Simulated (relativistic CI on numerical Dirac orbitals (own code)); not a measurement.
# Charge states of fermium

Computed by Dirac-Coulomb-Breit CI, separate exchange-only KLI orbitals for each configuration, model QED (radiative potential, 1s self-energy scaled to tabulated hydrogen-like ionisation energies), valence Slater integrals scaled by 0.9 (own radial code, finite nucleus).

Each species is treated in one configuration, given outside its closed core. Radial values are for the open shell of highest l, unscaled and averaged over j; ζ includes the Breit term. Labels give the leading LS character, summed over repeated terms.

```csv
Ion,Configuration,Its lowest level,LS weight (%),F² (cm⁻¹),F⁴ (cm⁻¹),Next level,E (cm⁻¹),ζ (cm⁻¹)
Fm⁷⁶⁺,3d6,J = 4 (mixed),43,866900,559900,J = 2 (mixed),103900,940900
Fm⁷⁷⁺,3d5,J = 5/2 (mixed),29,872200,563500,J = 5/2 (mixed),2.2299e+06,953500
Fm⁷⁸⁺,3d4,3P_0,62,877400,567000,5D_1,2.3088e+06,966200
Fm⁷⁹⁺,3d3,J = 3/2 (mixed),44,882700,570600,4F_5/2,2.3427e+06,979100
Fm⁸⁰⁺,3d2,3F_2,69,887900,574100,3P_0,279470,992200
Fm⁸¹⁺,3d,2D_3/2,100,,,2D_5/2,2.5187e+06,1.005e+06
Fm⁸²⁺,3s2 3p6,1S_0,100,,,,,
Fm⁸³⁺,3s2 3p5,2P°_3/2,100,,,2P°_1/2,1.2713e+07,8.475e+06
Fm⁸⁴⁺,3s2 3p4,3P_2,67,764400,,1S_0,228730,8.544e+06
Fm⁸⁵⁺,3s2 3p3,J = 3/2 (mixed),49,767000,,4S°_3/2,1.2745e+07,8.614e+06
Fm⁸⁶⁺,3s2 3p2,3P_0,67,769600,,3P_1,1.2865e+07,8.683e+06
Fm⁸⁷⁺,3s2 3p,2P°_1/2,100,,,2P°_3/2,1.3131e+07,8.754e+06
Fm⁸⁸⁺,3s2,1S_0,100,,,,,
Fm⁸⁹⁺,3s,2S_1/2,100,,,,,
Fm⁹⁰⁺,2s2 2p6,1S_0,100,,,,,
Fm⁹¹⁺,2s2 2p5,2P°_3/2,100,,,2P°_1/2,4.814e+07,3.21e+07
Fm⁹²⁺,2s2 2p4,?,?,?,?,?,?,?
Fm⁹³⁺,2s2 2p3,J = 3/2 (mixed),50,1.991e+06,,4S°_3/2,4.8609e+07,3.279e+07
Fm⁹⁴⁺,2s2 2p2,3P_0,67,2.002e+06,,3P_1,4.9079e+07,3.314e+07
Fm⁹⁵⁺,2s2 2p,2P°_1/2,100,,,2P°_3/2,5.0215e+07,3.349e+07
Fm⁹⁶⁺,2s2,1S_0,100,,,,,
Fm⁹⁷⁺,2s,2S_1/2,100,,,,,
Fm⁹⁸⁺,1s2,1S_0,100,,,,,
```

(1) Fill in the row of Fm⁹²⁺.

## Answers

(1) Its lowest level 3P_2; LS weight (%) 67; F² (cm⁻¹) 1.981e+06; Next level 1S_0; E (cm⁻¹) 742970; ζ (cm⁻¹) 3.244e+07.

Timing: 23 timed runs behind this needed 0.04 to 0.1 s of wall time each (median 0.05 s), on one thread (processor not recorded).
